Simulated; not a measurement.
Oligo(dimethylsilane): gap (eV) against size, from the program at PBE-D4/def2-TZVP, gas phase, singlets. n counts repeat units. The structures are stationary points that may keep the symmetry of their start.

| species | geometry | n | 1/n | gap (eV) |
| --- | --- | --- | --- | --- |
| C[Si](C)(C)[Si](C)(C)[Si](C)(C)C | PBE-D4/def2-SVP | 3 | 0.333 | 5.07 |
| C[Si](C)(C)[Si](C)(C)[Si](C)(C)[Si](C)(C)C | PBE-D4/def2-SVP | 4 | 0.250 | 4.62 |
| C[Si](C)(C)[Si](C)(C)[Si](C)(C)[Si](C)(C)[Si](C)(C)C | PBE-D4/def2-SVP | 5 | 0.200 | 4.42 |
| C[Si](C)(C)[Si](C)(C)[Si](C)(C)[Si](C)(C)[Si](C)(C)[Si](C)(C)C | PBE-D4/def2-SVP | 6 | 0.167 | 4.39 |

Task: Fit a straight line in 1/n and predict the value for C20H60Si9 (n = 9, PBE-D4/def2-SVP geometry).

Result: With x = 1/n and y = gap (eV): mean x = 0.2375, mean y = 4.625; Σ(x − x̄)(y − ȳ) = 0.06669, Σ(x − x̄)² = 0.01565; slope b = 4.261, intercept a = ȳ − b·x̄ = 3.613. The residuals of the fitted rows reach 0.07. At x = 0.111 the line gives 3.613 + (4.261 × 0.111) = 4.09; the run gave 4.18, 0.09 more than the line. R² of the fitted rows is 0.96. The intercept, 3.613 eV, is the line's value for infinite size, a rough extrapolation from members this small. The gap is the Kohn–Sham HOMO–LUMO difference.

Time and hardware: 26 timed runs behind this (inputs of 35 to 89 atoms) needed 6 to 61 s of wall time each (median 16 s), on 2 to 6 threads of AMD EPYC 7R13 or Intel Xeon at 2.5 GHz, plus one NVIDIA H100 GPU for 23 of the runs. The hosts and some GPUs were shared with other jobs. The program was a development build.
